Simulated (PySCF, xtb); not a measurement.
Ga(Cl)3(SH2) (Cl₃GaH₂S), SMILES S.[Cl][Ga]([Cl])[Cl] (of its parts, which are bonded in the computed structure), neutral, multiplicity 1.

Harmonic wavenumbers (cm⁻¹) from GFN2-xTB in xtb at its own minimum, in rising order: 64, 80, 87, 107, 114, 126, 149, 311, 357, 363, 384, 389, 1116, 2390, 2393.

What does PBE-D3(BJ)/def2-SVP (PySCF 2.14.0) give at its own minimum? (Estimate from the structure and the level; the computed values follow.)

65, 80, 96, 119, 126, 142, 191, 346, 407, 411, 451, 475, 1135, 2590, 2614. Paired by order, the mean absolute difference is 54 cm⁻¹ and the zero-point energies are 12.1 and 13.2 kcal/mol.
